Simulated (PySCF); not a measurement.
Members of one family of related compounds. Level of theory: TDDFT CAM-B3LYP/def2-SVPD, vertical, gas phase, core orbitals frozen in the response in PySCF. Geometries: PBE0-D3(BJ)/def2-SVP; one conformer of each isolated species. Triplets are in the Tamm–Dancoff approximation. 'Strongest' means the level of largest summed f among the lowest 10 singlets; it needn't be the same kind of state in each.

Question: Rank by computed energy of the strongest computed level, lowest first.
A. `C/N=C\[SiH2]C(C)(C)C`
B. `CC(=O)[SiH2]C(C)(C)C`
C. `CC(C)(C)[SiH2]CN`
D. `CC(C)(C)[SiH2]C(F)F`

Answer: A (7.24 eV), B (7.49 eV), C (8.14 eV), D (8.65 eV).

```json
{"SMILES": "C/N=C\\[SiH2]C(C)(C)C", "strongest (eV)": "7.24", "S1 (eV)": "4.11", "HOMO (eV)": "-8.14", "first f ≥ 0.01 (nm)": "185", "LUMO (eV)": "0.32", "S1 mainly": "H→L (96%)"}
{"SMILES": "CC(=O)[SiH2]C(C)(C)C", "strongest (eV)": "7.49", "S1 (eV)": "3.53", "HOMO (eV)": "-8.20", "first f ≥ 0.01 (nm)": "166", "LUMO (eV)": "0.04", "S1 mainly": "H→L (95%)"}
{"SMILES": "CC(C)(C)[SiH2]CN", "strongest (eV)": "8.14", "S1 (eV)": "6.12", "HOMO (eV)": "-8.29", "first f ≥ 0.01 (nm)": "170", "LUMO (eV)": "1.17", "S1 mainly": "H→L (73%)"}
{"SMILES": "CC(C)(C)[SiH2]C(F)F", "strongest (eV)": "8.65", "S1 (eV)": "7.62", "HOMO (eV)": "-9.41", "first f ≥ 0.01 (nm)": "159", "LUMO (eV)": "1.07", "S1 mainly": "H→L (81%)"}
```

H and L stand for HOMO and LUMO.

- `C/N=C\[SiH2]C(C)(C)C`: Löwdin shares by element: HOMO nitrogen 50%, carbon 24% or more, silicon 10% (atoms not listed hold the other 16%); LUMO nitrogen 31%, carbon 30% or more, silicon 15%, hydrogen 5% or more (atoms not listed hold the other 18%).
- `CC(=O)[SiH2]C(C)(C)C`: Löwdin shares by element: HOMO oxygen 47%, carbon 28% or more, silicon 12%; LUMO carbon 44% or more, oxygen 32%, silicon 11%.
- `CC(C)(C)[SiH2]CN`: Löwdin shares by element: HOMO nitrogen 47%, carbon 16% or more, hydrogen 7% or more, silicon 6% (atoms not listed hold the other 24%); LUMO hydrogen 18% or more, silicon 18%, carbon 13% or more (atoms not listed hold the other 51%).
- `CC(C)(C)[SiH2]C(F)F`: Löwdin shares by element: HOMO carbon 42% or more, silicon 19% (atoms not listed hold the other 39%); LUMO carbon 27% or more, silicon 17% (atoms not listed hold the other 56%).

Without π bonds the low states are Rydberg-like; a valence basis with one diffuse set may place them up to an eV too high.

Time and hardware: 4 timed runs behind this (TDDFT CAM-B3LYP/def2-SVPD; inputs of 20 to 23 atoms) took 6.4 to 12 min of wall time each, on one thread of Arm Neoverse N1. The hosts were shared, so the times are rough.
